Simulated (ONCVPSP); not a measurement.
How hard is this Np (Z = 93) ONCV potential?

| Property | Result |
| --- | --- |
| Element | Np |
| Generator | ONCVPSP 4.0.1 |
| Type | optimised norm-conserving Vanderbilt (ONCV) |
| Functional | PBE |
| Relativity | fully relativistic |
| Frozen core | [Xe] 4f14 5d10 |
| Valence charge | 15 |
| Reference configuration | 5f4 6s2 6p6 (charge +3) |
| Partial waves | 6s: rc 1.45 bohr, ncon 3, nbas 7, qcut 4.4 1/bohr, 1 projector; 6p: rc 1.95 bohr, ncon 4, nbas 8, qcut 4.9 1/bohr, 3 projectors, debl 1.4 Ha; d scattering state at 0.02 Ha: rc 1.70 bohr, ncon 4, nbas 7, qcut 5.3 1/bohr, 2 projectors, debl 3.9 Ha; 5f: rc 1.60 bohr, ncon 3, nbas 8, qcut 13 1/bohr, 3 projectors, debl 2.8 Ha |
| Local potential | polynomial inside 0.90 bohr (lpopt 3, dvloc0 0 Ha) |
| Core correction | Teter function, fcfact 4.5, rcfact 1.5 |

Open shells are filled in proportion to 2j + 1.

In the p channel the program set the typed energies aside and used -1.622, 0.250, 1.650 Ha (j = l + 1/2; the other j can differ). In the d channel the program set the typed energies aside and used 0.050, 3.950 Ha (j = l + 1/2; the other j can differ).

**Question.** For each optimised wave give the share of its norm inside rc, the residual kinetic energy above qcut (Ha) and the cutoffs (Ha) for errors of 10, 1, 0.1 and 0.01 mHa per electron.

**Answer.**

```tsv
wave	norm inside rc	residual KE	10 mHa	1 mHa	0.1 mHa	0.01 mHa
6s	0.541	1.5e-02	11.4	57.6	93.0	not reached
6p j=3/2	0.630	8.5e-04	8.4	11.9	45.6	55.8
p projector 2 j=3/2	0.054	5.9e-04	6.9	11.2	19.9	39.9
p projector 3 j=3/2	0.043	1.6e-03	8.9	12.9	34.8	81.8
6p j=1/2	0.776	1.0e-03	6.4	12.2	48.6	58.4
p projector 2 j=1/2	0.054	9.2e-04	4.9	11.8	25.0	60.2
p projector 3 j=1/2	0.053	2.3e-03	8.1	13.7	27.8	62.6
d projector 1 j=5/2	0.073	9.9e-04	4.0	13.1	55.8	71.3
d projector 2 j=5/2	0.045	4.0e-02	43.8	77.7	89.5	132.6
d projector 1 j=3/2	0.215	4.2e-03	4.8	49.1	61.1	86.7
d projector 2 j=3/2	0.046	6.0e-02	61.8	79.6	100.5	140.1
5f j=7/2	0.712	5.4e-10	41.3	50.7	58.6	65.3
f projector 2 j=7/2	0.057	2.1e-09	38.1	49.2	58.4	66.1
f projector 3 j=7/2	0.064	1.6e-08	42.4	53.8	63.1	70.5
5f j=5/2	0.731	5.9e-10	42.0	51.3	59.2	65.9
f projector 2 j=5/2	0.058	2.5e-09	38.8	49.9	58.9	66.5
f projector 3 j=5/2	0.065	1.8e-08	43.0	54.4	63.6	70.9
```

The occupied waves need 58 Ha and 93 Ha for 1 and 0.1 mHa. Note: ghosts flagged at negative energy: s at -449.5 eV, p3/2 at -59.7 eV; GHOST(+) flagged for p1/2 at 24.4 eV, d5/2 at 58.5 eV, d3/2 at 62.2 eV. A true bound ghost makes a file unfit for plane-wave use. 3 of 4 tests not solved or not reliable.

Timing: the ONCVPSP run behind this took 17 s on one thread (processor not recorded).
